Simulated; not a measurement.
H4NSSi, SMILES `[SiH3][N+]S` (lower singlet) (charge 1, multiplicity 1). This singlet lies 0.89 eV below the relaxed triplet at the level frozen-core CCSD(T)/cc-pVTZ.

Cartesian coordinates (Å):
```xyz
7

Si    -0.9782     0.0023     0.0816
N      0.6469    -0.7987     0.2292
S      2.0829    -0.4380    -0.0198
H     -1.4491    -0.0876     1.4739
H     -1.6461    -0.9159    -0.8559
H     -0.7488     1.3667    -0.4228
H      2.0923     0.8712    -0.4862
```
Charge +1, spin multiplicity 1.

The restricted HF start is unstable towards unrestricted orbitals.

### Question
Give the natural occupations of the active orbitals, the CASSCF energy and the corrected energy for frozen-core SC-NEVPT2@CASSCF(2e,2o)/cc-pVTZ // B3LYP-D3(BJ)/def2-TZVP.

### Answer

The natural occupations is 1.88, 0.12 and the CASSCF energy is -742.9934 Ha. The corrected energy is -743.4472 Ha.
